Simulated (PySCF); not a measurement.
[Co(NCH)6]2+ holds Co(II), d7, at total charge +2. The structure is a model geometry with rigid ligands and bond lengths from ionic radii, not a minimum; coordination octahedral, point group Oh, metal–donor distances 2.17 Å.

```
19

Co    0.000    0.000    0.000
N     1.531   -0.884    1.250
C     2.344   -1.353    1.914
H     3.108   -1.794    2.537
N     0.000    1.768    1.250
C     0.000    2.707    1.914
H     0.000    3.589    2.537
N    -1.531   -0.884    1.250
C    -2.344   -1.353    1.914
H    -3.108   -1.794    2.537
N     1.531    0.884   -1.250
C     2.344    1.353   -1.914
H     3.108    1.794   -2.537
N    -1.531    0.884   -1.250
C    -2.344    1.353   -1.914
H    -3.108    1.794   -2.537
N     0.000   -1.768   -1.250
C     0.000   -2.707   -1.914
H     0.000   -3.589   -2.537
```

Method (PySCF 2.14, density fitting): CASSCF(7,5) with orbitals averaged over all microstates of the shell, strongly contracted NEVPT2 on the averaged canonical orbitals; basis x2c-TZVPall on the metal, x2c-SVPall elsewhere; spin-free X2C; gas phase; spin-orbit coupling by state interaction with the mean-field operator over all roots.

(1) What is the ground state?

(2) Where do the spin-allowed transitions within the shell lie?

(3) Which is the lowest state of another spin?

(4) Give the fitted ligand-field and repulsion parameters.

(5) What magnetic behaviour follows?

The ground state is orbitally degenerate in this regular structure, which would distort (Jahn–Teller), so its moment is that of the undistorted model. NEVPT2 lifts 4T2g from 6345 to 8121 cm⁻¹; on the d shell alone such lifts tend to overshoot. Gaps between spin states lean to high spin in this active space.

The job took 55 s on one thread of Arm Neoverse V1 (shared host), with 246 basis functions and a peak of 0.71 GiB, launched as `OMP_NUM_THREADS=1 python lf_run.py task.json out`.

## Answers

(1) 4T1g (S = 3/2, orbital degeneracy 3), orbital occupations from the lowest 1.6 1.6 1.6 1.1 1.1, by NEVPT2.

(2) By NEVPT2: 4T2g at 8121 cm⁻¹ (1231 nm); 4A2g at 17412 cm⁻¹ (574 nm); 4T1g at 21960 cm⁻¹ (455 nm). All are electric-dipole forbidden at this geometry.

(3) 2Eg at 11110 cm⁻¹ by NEVPT2; CASSCF alone puts it at 14793 cm⁻¹ above the same ground state.

(4) At CASSCF level (the NEVPT2 levels don't fit a ligand-field model well): orbital energies 0, 0, 0, 7170, 7170 cm⁻¹; B = 1206 cm⁻¹; C = 4465 cm⁻¹; B over its free-ion value at the same level 0.964; rms of the fit 115 cm⁻¹; ζ = 518 cm⁻¹ (free ion 526).

(5) Degenerate or low-lying orbital states mix with the ground state, so no spin-only Hamiltonian applies. The lowest spin-orbit level is 2-fold, effective g = 4.42, 4.42, 4.42; the next lies at 350.9 cm⁻¹. μeff is 5.31 μB at 300 K and 3.93 μB at 10 K; the spin-only value is 3.88 μB.
